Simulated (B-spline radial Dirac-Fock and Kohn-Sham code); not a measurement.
# Lr³³⁺: scattering cross sections and density moments

System: the Lr³³⁺ ion, [Xe] 4f14 5d2.

The computed values come from a radial finite-basis atomic code: relativistic Hartree-Fock (Dirac-Fock) wave functions, averaged over the configuration.

| Quantity | Value |
| --- | --- |
| Sum of ⟨r⟩ | 17.35 bohr |
| Sum of ⟨r²⟩ | 6.849 bohr² |
| Sum of ⟨1/r⟩ | 938.75 per bohr |
| Langevin diamagnetic susceptibility | -5.42 × 10⁻⁶ cm³/mol |
| Lamb shielding (α²/3)Σ⟨1/r⟩ | 16660 ppm |

Coherent scattering is the Thomson cross section weighted by f₀², without anomalous dispersion; incoherent scattering is Klein-Nishina weighted by S. The Lamb formula is the non-relativistic shielding expression. Electron correlation is left out. A dash stands where the photon energy is too low for the impulse approximation behind that column.

| hν (keV) | coherent (b) | incoherent (b) | incoherent per electron (b) |
| --- | --- | --- | --- |
| 2 | 3200 | – | – |
| 5 | 2919 | – | – |
| 8.0478 | 2509 | 4.127 | 0.0590 |
| 20 | 1237 | 11.96 | 0.171 |
| 100 | 128.2 | 25.50 | 0.364 |
| 200 | 39.60 | 24.69 | 0.353 |
| 500 | 7.563 | 19.27 | 0.275 |
| 1000 | 2.040 | 14.48 | 0.207 |

Incoherent scattering overtakes coherent scattering between 200 and 500 keV.
